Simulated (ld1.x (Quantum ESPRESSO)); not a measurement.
**Ce (Z = 58): PAW pseudisation with PBE, scalar-relativistic reference atom.**

ld1.x (Quantum ESPRESSO) 7.5 input, shortened:

```
&input
   title='Ce', zed=58., rel=1, dft='PBE', iswitch=3,
   config='[Xe] 4f1 5d1 6s1 6p1'
 /
 &inputp
   pseudotype=3, lpaw=.true., tm=.true., lloc=-1, rcloc=2.65,
   nlcc=.true.,
   which_augfun='PSQ', rmatch_augfun_nc=.true.
 /
8
5S  1  0   2.00   0.00  2.00  2.15  0.0
6S  2  0   1.00   0.00  2.00  2.15  0.0
5P  2  1   6.00   0.00  2.75  3.60  0.0
6P  3  1   1.00   0.00  2.75  3.60  0.0
5D  3  2   1.00   0.00  2.30  2.50  0.0
5D  3  2   0.00   2.10  2.30  2.50  0.0
4F  4  3   1.00   0.00  1.10  1.35  0.0
4F  4  3   0.00   3.95  1.10  1.35  0.0
 &test
   configts(1)='4f1 5s2 5p6 5d1 6s1 6p1'
 /
```

All-electron outer shells of the reference configuration (PBE, scalar-relativistic, ld1.x):

```
shell  level (eV)  outermost node (bohr)  outermost maximum (bohr)
   4p     -212.20                   0.33                      0.62
   4d     -111.62                   0.31                      0.66
   5s      -41.73                   0.75                      1.37
   5p      -24.34                   0.81                      1.55
   4f       -6.51                      –                      0.71
   6s       -4.37                   1.81                      3.68
   5d       -3.96                   0.92                      2.15
   6p       -1.87                   2.14                      4.84
```

Calculated quality:

| Property | Result |
| --- | --- |
| Configuration tests | test run stopped at test 6 of 7 (negative rho) |
| Lowest eigenvalue of the overlap operator | -576.84 (d channel); it is negative, so in a basis up to 400 Ry S is not positive definite and the file is unfit for use |
| Density cutoff estimated by the generator | 515 Ry |

The ghost test of this file was not conclusive. Its overlap operator is not positive definite in a basis up to 400 Ry (lowest eigenvalue p -0.68, d -576.84), so the file is unfit for use: the generalised eigenproblem breaks down once the basis is large enough, and its test numbers describe a broken file.

Generation and tests took about 2.3 s on one core of a shared server CPU.
